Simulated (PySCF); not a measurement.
A series of related molecules.

All values: wB97X-D/def2-SVPD (PySCF) at PBE0-D3(BJ)/def2-SVP geometries, gas phase, one conformer each. Core orbitals are frozen in the response; Δα² is half the sum of the squared differences of the principal polarisabilities.

(1) Rank by vertical ionisation energy (ΔSCF), lowest first.
A. `CC#CBN(C)C`
B. `CN(Bc1cccs1)C`
C. `CCCBN(C)C`
D. `BN(C)C`
E. `CN(C)BN(C)C`
F. `C=CCBN(C)C`

(2) Rank by HOMO energy, highest first.
A. `BN(C)C`
B. `CN(C)BS[SiH3]`
C. `CN(C)Bc1cccs1`
D. `CN(C)BO[Si](C)(C)C`
E. `CCCBN(C)C`
F. `C=CCBN(C)C`

(3) Rank by HOMO–LUMO gap, highest first.
A. `C(C)#CBN(C)C`
B. `CN(C)BN(C)C`
C. `COCBN(C)C`
D. `CCCBN(C)C`
E. `N(C)(C)B`
F. `CN(C)BO[Si](C)(C)C`

Results:

(1) E (7.77 eV), B (8.33 eV), A (8.77 eV), F (8.95 eV), C (9.14 eV), D (9.57 eV).

(2) C (-8.32 eV), D (-8.50 eV), B (-8.62 eV), F (-8.80 eV), E (-9.04 eV), A (-9.30 eV).

(3) E (11.40 eV), D (11.14 eV), C (10.98 eV), F (10.48 eV), A (10.03 eV), B (9.81 eV).

All values together:

```csv
SMILES,change,formula,μ (D),HOMO (eV),LUMO (eV),α (Å³),Δα (Å³),electrons,α per electron (Å³),ΔSCF removal energy (eV)
BN(C)C,parent,C2H8BN,1.93,-9.30,2.10,7.52,2.44,32,0.235,9.57
CN(C)BS[SiH3],H on B replaced by SSiH3,C2H10BNSSi,2.11,-8.62,1.78,14.74,7.21,64,0.230,8.71
CCCBN(C)C,H on B replaced by nPr,C5H14BN,1.53,-9.04,2.10,12.88,4.09,56,0.230,9.14
CC#CBN(C)C,H on B replaced by propynyl,C5H10BN,1.53,-8.68,1.34,13.04,8.53,52,0.251,8.77
CN(C)BC1CCCC1,H on B replaced by cPent,C7H16BN,1.59,-9.01,2.09,15.73,5.22,70,0.225,9.06
CN(C)Bc1cccs1,H on B replaced by 2-thienyl,C6H10BNS,1.96,-8.32,0.74,16.89,9.71,74,0.228,8.33
COCBN(C)C,H on B replaced by CH2OCH3,C4H12BNO,0.32,-8.94,2.04,11.87,4.17,56,0.212,9.05
CN(C)BO[Si](C)(C)C,H on B replaced by OSiMe3,C5H16BNOSi,0.13,-8.50,1.98,16.79,3.81,80,0.210,8.58
CN(C)Bc1ccccc1,H on B replaced by Ph,C8H12BN,1.60,-8.60,1.01,17.50,9.73,72,0.243,8.61
CN(C)BN(C)C,H on B replaced by NMe2,C4H13BN2,1.07,-7.72,2.08,12.46,4.69,56,0.222,7.77
C=CCBN(C)C,H on B replaced by allyl,C5H12BN,1.59,-8.80,1.81,12.74,3.64,54,0.236,8.95
C=CBN(C)C,H on B replaced by vinyl,C4H10BN,1.47,-8.75,1.10,11.44,6.82,46,0.249,8.85
```

Conformers: `[CH3:1][N:2]([CH3:3])[BH:4][S:5][SiH3:6]` with N2–B4–S5–Si6 179°; `[CH3:1][CH2:2][CH2:3][BH:4][N:5]([CH3:6])[CH3:7]` with C1–C2–C3–B4 -176°, C2–C3–B4–N5 -89°; `[CH3:1][N:2]([CH3:3])[BH:4][CH:5]1[CH2:6][CH2:7][CH2:8][CH2:9]1` with N2–B4–C5–C6 111°, B4–C5–C6–C7 153°, C5–C6–C7–C8 -8°, C6–C7–C8–C9 -19°, C7–C8–C9–C5 38°; `[CH3:1][N:2]([CH3:3])[BH:4][c:5]1[cH:6][cH:7][cH:8][s:9]1` with N2–B4–C5–C6 -26°; `[CH3:1][O:2][CH2:3][BH:4][N:5]([CH3:6])[CH3:7]` with C1–O2–C3–B4 -179°, O2–C3–B4–N5 0°; `[CH3:1][N:2]([CH3:3])[BH:4][O:5][Si:6]([CH3:7])([CH3:8])[CH3:9]` with N2–B4–O5–Si6 180°; `[CH3:1][N:2]([CH3:3])[BH:4][c:5]1[cH:6][cH:7][cH:8][cH:9][cH:10]1` with N2–B4–C5–C6 138°; `[CH2:1]=[CH:2][CH2:3][BH:4][N:5]([CH3:6])[CH3:7]` with C1–C2–C3–B4 -116°, C2–C3–B4–N5 87°; `[CH2:1]=[CH:2][BH:3][N:4]([CH3:5])[CH3:6]` with C1–C2–B3–N4 180°.

**Question.** Give the shifts from the parent, `BN(C)C`.

**Answer.** 
```tsv
SMILES	change in μ (D)	change in HOMO (eV)	change in LUMO (eV)	change in mean α (Å³)	change in ionisation energy (eV)
CN(C)BS[SiH3]	+0.18	+0.68	-0.32	+7.22	-0.86
CCCBN(C)C	-0.40	+0.26	0.00	+5.36	-0.43
CC#CBN(C)C	-0.40	+0.62	-0.76	+5.52	-0.80
CN(C)BC1CCCC1	-0.34	+0.29	-0.01	+8.21	-0.51
CN(C)Bc1cccs1	+0.03	+0.98	-1.36	+9.37	-1.24
COCBN(C)C	-1.61	+0.36	-0.06	+4.35	-0.52
CN(C)BO[Si](C)(C)C	-1.80	+0.80	-0.12	+9.27	-0.99
CN(C)Bc1ccccc1	-0.33	+0.70	-1.09	+9.98	-0.96
CN(C)BN(C)C	-0.86	+1.58	-0.02	+4.94	-1.80
C=CCBN(C)C	-0.34	+0.50	-0.29	+5.22	-0.62
C=CBN(C)C	-0.46	+0.55	-1.00	+3.92	-0.72
```

**Question.** By how much does the ΔSCF value exceed −ε(HOMO) over the species that have both?

**Answer.** By 0.01 to 0.27 eV, 0.09 eV on average, over 12 species.

Timing: 12 timed runs behind this (TDDFT wB97X-D/def2-SVPD; inputs of 12 to 25 atoms) needed 36 s to 9.4 min of wall time each (median 3.5 min), on one thread of various Arm Neoverse and Intel Xeon processors. The hosts were shared with other jobs.
